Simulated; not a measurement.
Start from `[SiH3]OCCS` and change one atom or group to get `FCCCS`.

PBE0-D4/def2-TZVP geometries, multiplicity 1. Each molecule was computed in one conformer, which needn't be the lowest.

```json
{"property": "HOMO energy (PBE/def2-TZVPP) / eV", "`[SiH3]OCCS`": "-5.78"}
{"property": "HOMO–LUMO gap (PBE/def2-TZVPP) / eV", "`[SiH3]OCCS`": "4.97"}
{"property": "zero-point energy (PBE0-D4/def2-TZVP) / kJ/mol", "`[SiH3]OCCS`": "250.8"}
{"property": "HOMO energy (PBE0/def2-TZVPP) / eV", "`[SiH3]OCCS`": "-7.03"}
{"property": "size of the dipole moment (ωB97M-V/def2-TZVPP) / D", "`[SiH3]OCCS`": "0.96"}
{"property": "HOMO–LUMO gap (B3LYP/def2-TZVPP) / eV", "`[SiH3]OCCS`": "6.64"}
```

(1) Give the same properties after the change, and the shifts. (An estimate is asked.)

Answers

(1) Computed: 
| property | `FCCCS` | shift |
| --- | --- | --- |
| HOMO energy (PBE/def2-TZVPP) / eV | -5.69 | 0.09 |
| HOMO–LUMO gap (PBE/def2-TZVPP) / eV | 5.19 | 0.22 |
| zero-point energy (PBE0-D4/def2-TZVP) / kJ/mol | 254.4 | 3.6 |
| HOMO energy (PBE0/def2-TZVPP) / eV | -6.95 | 0.08 |
| size of the dipole moment (ωB97M-V/def2-TZVPP) / D | 2.45 | 1.49 |
| HOMO–LUMO gap (B3LYP/def2-TZVPP) / eV | 6.83 | 0.19 |

With PBE0 the HOMO rises by 0.08 eV and the LUMO rises by 0.35 eV, so the gap widens by about 0.27 eV. PBE moves the HOMO by 0.09 eV and ωB97M-V by 0.09 eV. The zero-point energy changes by 3.6 kJ/mol with -3 modes. Dipoles are sizes alone; their direction can turn.

B3LYP here is the variant with VWN-RPA as its local correlation; programs differ in this.

Positive LUMOs are unbound, so they and the gaps depend on the basis.

Wall-clock times of runs on species here (12 to 13 atoms): PBE0-D4/def2-TZVPP single point (2 runs), 2.1 to 4.9 s each; B97M-V/def2-TZVPP single point (2 runs), 11 to 15 s each; wB97M-V/def2-TZVPP single point (2 runs), 7 to 19 s each; PBE0-D4/def2-TZVP relaxation (2 runs), 15 to 37 s each; PBE0-D4/def2-TZVP vibrational analysis (2 runs), 2.9 to 4.7 min each. They ran on 4 threads of Intel Xeon Platinum 8488C (where recorded). Some hosts were shared, so the times are rough. The program was a development build.
